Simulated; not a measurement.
Program: an electronic-structure code.

input.yaml

```yaml
accuracy: low
crystal:
  lattice:
    - [7.77498, 0.0, 0.0]
    - [0.0, 7.77498, 0.0]
    - [0.0, 0.0, 7.77498]
  atoms:
    - { symbol: O, position: [0.71478542, 0.56893492, 0.6811385], spin: 1.0 }
    - { symbol: O, position: [0.79828471, 0.51650052, 0.55978253], spin: 1.0 }
    - { symbol: O, position: [0.30244152, 0.00986717, 0.42413915], spin: 1.0 }
    - { symbol: O, position: [0.35066993, -0.09525406, 0.32411156], spin: 1.0 }
    - { symbol: O, position: [1.00003799, 0.31838709, 0.87353161], spin: 1.0 }
    - { symbol: O, position: [1.00903133, 0.16430322, 0.88613439], spin: 1.0 }
    - { symbol: O, position: [0.08209799, 0.73267389, 0.97853359], spin: 1.0 }
    - { symbol: O, position: [0.05131889, 0.72863078, 0.82512182], spin: 1.0 }
    - { symbol: O, position: [0.24953308, 0.38833682, 0.58656942], spin: 1.0 }
    - { symbol: O, position: [0.38936143, 0.3742288, 0.52454983], spin: 1.0 }
    - { symbol: O, position: [0.42351436, 0.12312767, 0.87240437], spin: 1.0 }
    - { symbol: O, position: [0.39962154, -0.02708414, 0.85213327], spin: 1.0 }
    - { symbol: O, position: [0.69066051, 1.00258798, 0.56976231], spin: 1.0 }
    - { symbol: O, position: [0.84153551, 0.97139038, 0.55575227], spin: 1.0 }
    - { symbol: O, position: [0.39301319, 0.46715142, 0.10397293], spin: 1.0 }
    - { symbol: O, position: [0.41829434, 0.54047497, -0.02831917], spin: 1.0 }
    - { symbol: O, position: [0.73480819, 0.74883179, 0.21563766], spin: 1.0 }
    - { symbol: O, position: [0.69721, 0.81997267, 0.08376906], spin: 1.0 }
    - { symbol: O, position: [0.67644982, 0.24105325, 0.21321763], spin: 1.0 }
    - { symbol: O, position: [0.81418994, 0.17656559, 0.22844037], spin: 1.0 }
magnetization:
  spin_polarized: true
basis:
  ecutwfc: 500.0
kpoints:
  mp_grid: { grid: [1, 1, 1] }
hamiltonian:
  xc: r2scan
  dispersion: d3bj
scf:
  occupations: { method: fermi_dirac, width: 0.05 }
  lower_state_search: "off"
  max_iter: 61
md:
  timestep: 1
  n_steps: 25
  ensemble: nvt_langevin
  temperature: 500.0
  initial_velocities: maxwell_boltzmann
  seed: 949934
  friction: 0.01
  pressure: 1.0
```

Launched with:

```bash
$ dft run input.yaml --threads 2 --pin off --max-ram 5120MiB --backend cpu --events-out ev --progress --plain --runs-dir out
```

Problem. What happens when this is run?

Solution. The program refused the input.

```
Error: invalid value for `md.pressure`: only applies to ensemble: npt_langevin — drop it or switch ensemble
```

The r2SCAN-D3(BJ) dynamics run behind this (20 atoms in its input) lasted 0.01 s of wall time on 2 threads of Arm Neoverse V1. The host was shared, and the program was a development build.
